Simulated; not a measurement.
Results of a calculation; reference values are marked as such.
All-electron atom: W XXXIX in [Kr].

Level of theory: non-relativistic Kohn-Sham, TPSS, spin-polarised, spherical densities, point nucleus; meta-GGA in the generalised Kohn-Sham scheme; relativity is left out, which matters for an element this heavy (a radial shooting solver on a logarithmic mesh with Libxc functionals).

Energy parts (eV):
part                      energy
total                 -392415.32
kinetic                392361.05
electron-nucleus      -867351.68
Hartree                 89122.58
exchange-correlation    -6547.27

Orbitals (lengths in bohr, moments of r in powers of bohr; <r^-3> diverges for s and p1/2):
orbital  occ.  eigenvalue (eV)       <r^4>  <r^-3>      <r^2>  <1/r>
1s          2        -65467.47   7.899e-07       -  0.0005598  73.47
2s          2        -12159.66   0.0001283       -   0.008746  17.25
2p          6        -11723.84  0.00008081   14200   0.006470  17.27
3s          2        -4007.283    0.004177       -    0.05323  6.738
3p          6        -3809.564    0.003700    3134    0.04910  6.682
3d         10        -3448.186    0.002462   552.3    0.03793  6.590
4s          2        -1873.161     0.05980       -     0.2085  3.320
4p          6        -1786.752     0.05988   988.6     0.2070  3.267

The highest occupied level is 4p at -1786.8 eV. The electron density at the nucleus is 2.907e+05 e/bohr^3. For comparison, the ionisation energy in NIST's Atomic Spectra Database is 1830 eV (semi-empirical). In exact Kohn-Sham theory the highest level is minus the ionisation energy, but local and semilocal functionals leave it too shallow, through self-interaction and a potential that decays too fast; potentials with the right tail come closer. Summed over all electrons, <r^2> = 2.497 bohr^2, which gives a Langevin (diamagnetic) susceptibility term of -1.98 x 10^-6 cm^3/mol. Virial ratio -V/T = 2.00014.

Timing: the run behind this took 0.14 s (wall time) on one thread (processor not recorded).
